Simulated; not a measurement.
Reactions of BrClH2OSi (`O[SiH](Cl)Br`).

Program: an electronic-structure code. Geometries: PBE0-D4/def2-TZVP. ΔE: electronic, gas phase. CCSD(T)/CBS adds triple-zeta CCSD(T) − MP2 to the extrapolated MP2 energy (def2 sets, frozen cores). This one scheme is used for every species. DFT in def2-TZVPP. For Br, Ge outer-core shells are correlated without core-valence functions, which leaves a few kJ/mol of doubt a bond. Scalar relativity is left out up to krypton. Each species was taken in one conformer, which may not be the lowest.

```tsv
reaction	CCSD/CBS(def2) (kJ/mol)	MP2/CBS(def2) (kJ/mol)	PBE-D4 (kJ/mol)	CCSD(T)/CBS(def2) (kJ/mol)
`O[SiH](Cl)Br` + `C=N` → `C=N[SiH](O)Br` + HCl	52	53	54	52
`O[SiH](Cl)Br` + `N[SiH](O)F` → `O[Si@H](F)N[Si@H](O)Cl` + HBr	16	21	19	15
`O[SiH](Cl)Br` + CH₄ → `C[SiH](O)Cl` + HBr	96	103	96	97
`O[SiH](Cl)Br` + `CO[SiH]([SiH3])S` → `CO[Si](O)(Cl)Br` + `[SiH3][SiH2]S`	-13	-12	-9	-13
`O[SiH](Cl)Br` + `[OH][GeH2][C]1=CN1` → `O[SiH](Cl)C1=CN1` + `[OH][GeH2][Br]`	-9	-7	-16	-9
`O[SiH](Cl)Br` + `[OH][GeH3]` → `O[SiH](Cl)[O][GeH3]` + HBr	-40	-33	-26	-38
`O[SiH](Cl)Br` + H₂O → `O[SiH](O)Br` + HCl	-10	-4	-4	-9
`O[SiH](Cl)Br` + `O[SiH2]CBr` → `O[SiH2]C[SiH](O)Cl` + Br₂	103	113	87	102
`O[SiH](Cl)Br` + `C[SiH](O)O` → `C[Si@@H](O)O[Si@H](O)Cl` + HBr	-41	-34	-30	-40
```

Largest T1 diagnostic: 0.012, for `CO[SiH]([SiH3])S`.

Wall-clock times of runs on species here (2 to 14 atoms): PBE-D4/def2-TZVPP single point (24 runs), 0.25 to 14 s each on 2 to 4 threads, plus one NVIDIA H100 GPU for 4 of the runs; PBE0-D4/def2-TZVP vibrational analysis (16 runs), 0.8 s to 10 min each on 2 to 4 threads. They ran on various AMD EPYC, Arm Neoverse and Intel Xeon processors (where recorded). Some hosts and some GPUs were shared, and the program was a development build.
